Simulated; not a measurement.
Reaction (formal exchange of groups at the Sn–C bond): `[BH2][SnH2][CH2]Cl` + `OI` → `[BH2][SnH2][OH]` + `ClCI`

Gas-phase electronic energies from the program, PBE0-D4/def2-TZVP geometries. CCSD(T)/CBS adds triple-zeta CCSD(T) − MP2 to the extrapolated MP2 energy (def2 sets, frozen cores). Functionals use def2-TZVPP. def2 core potentials past Kr. For I, Sn outer-core shells are correlated without core-valence functions, which leaves a few kJ/mol of doubt a bond. One conformer a species, not always the lowest. Close contacts that the SMILES don't draw, and that count in the energies: Cl···B 2.10 Å in `[BH2][SnH2][CH2]Cl`.

```tsv
level	ΔE (kJ/mol)
PBE-D4	-93.6
B97M-V	-110.8
CAM-B3LYP-D4	-122.1
ωB97X-V	-120.0
BLYP	-116.8
r2SCAN0	-120.7
HF/CBS(def2)	-179.1
CCSD/CBS(def2)	-128.7
```

Question: What does CCSD(T)/CBS give? (Best estimate.)

Answer: The calculation gave: -118.6 kJ/mol. The listed levels differ from it by 25.0, 7.8, -3.5, -1.4, 1.8, -2.1, -60.5, -10.1 kJ/mol.

Largest T1 diagnostic among the species: 0.014.

In def2-TZVPP, CCSD(T) changes the Hartree–Fock value by +60.3 kJ/mol (the triples alone add +10.1 kJ/mol) and MP2 changes it by +56.4 kJ/mol. From BLYP to BHLYP (50 % exact exchange), in def2-TZVPP and without D4, ΔE moves by −23.2 kJ/mol. At CCSD(T), def2-SVP lies −8.5 kJ/mol from the extrapolated value and def2-TZVPP −2.1 kJ/mol.

CCSD(T)/CBS has its own doubt, a few kJ/mol and more with outer-core shells, so smaller differences from it don't rank the levels.

Wall times of runs on species here (3 to 10 atoms): PBE0-D4/def2-TZVPP single point (4 runs), 0.45 to 3 s each; CAM-B3LYP-D4/def2-TZVPP single point (4 runs), 0.6 to 3.3 s each; B97M-V/def2-TZVPP single point (4 runs), 1.4 to 9.5 s each; PBE0-D4/def2-TZVP vibrational analysis (4 runs), 5 s to 2.2 min each. They ran on 2 to 4 threads of Arm Neoverse V1 or Arm Neoverse V2. The hosts were shared with other jobs. The program was a development build.
